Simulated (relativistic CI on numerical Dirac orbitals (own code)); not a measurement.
**Judd-Ofelt analysis for Fm6+**

These numbers are calculated, not measured: Dirac-Coulomb-Breit CI, KLI orbitals optimised for each configuration, model QED, valence Slater integrals scaled by 0.75 (own radial code, finite nucleus).

Configuration 5f8 alone, in intermediate coupling. Take Ω₂ = 7.28, Ω₄ = 1.23, Ω₆ = 1.68 (10⁻²⁰ cm²) and refractive index n = 1.77 as given. A_ED = 64π⁴e²ν³ n(n² + 2)²/[27h(2J + 1)] Σ Ω_λ |U^λ|², in Gaussian units with ν in cm⁻¹, and A_MD is n³ times the free-ion magnetic-dipole rate; a dash marks a rate that is forbidden or under 2 % of the level's free-ion decay.

Emitting level 7F_4 at 21317 cm⁻¹ (radiative decay alone: multiphonon quenching in a host is left out, and the level can lie too high or too low):

| To | ν (cm⁻¹) | U² squared | U⁴ squared | U⁶ squared | Free-ion A(M1) (s⁻¹) |
| --- | --- | --- | --- | --- | --- |
| 7F_6 | 21317 | 0.0001 | 0.0104 | 0.2455 | - |
| 5D_4 | 16882 | 0.0078 | 0.0005 | 0.0226 | 59.7 |
| 7F_5 | 12319 | 0.1548 | 0.0000 | 0.0895 | 28.4 |
| 7F_2 | 10640 | 0.0146 | 0.0069 | 0.0031 | - |
| 7F_3 | 9180 | 0.1127 | 0.0475 | 0.0318 | 12.5 |
| 7F_0 | 6374 | 0.0000 | 0.0015 | 0.0000 | - |
| 7F_1 | 5961 | 0.0000 | 0.0454 | 0.0000 | - |
| 7F_6 | 4404 | 0.2905 | 0.7271 | 0.1278 | - |

(1) Give the rates, branching ratios and the radiative lifetime.

Results:

(1) The rates are:

```
  To  λ (nm)  A_ED (s⁻¹)  A_MD (s⁻¹)  β (%)
7F_6     469        1720           0   43.6
5D_4     592         192         331   13.3
7F_5     812         995         158   29.2
7F_2     940        60.1           0    1.5
7F_3    1089         300        69.1    9.4
7F_0    1569       0.197           0    0.0
7F_1    1678        4.93           0    0.1
7F_6    2270         115           0    2.9
```

τ_rad = 2.54e-04 s. Computed level positions enter as ν³, so measured ones would change the rates. For the strongest line (469 nm) and an assumed effective width Δλ = 6.6 nm (300 cm⁻¹), the Füchtbauer-Ladenburg formula σ = λ⁴A/(8πcn²Δλ) gives a peak emission cross-section of 0.53 × 10⁻²⁰ cm². The line to 7F_6 has a large U² element and is therefore hypersensitive to the surroundings through Ω₂.

Time and hardware: the run behind this took 0.25 s of wall time on one thread (processor not recorded).
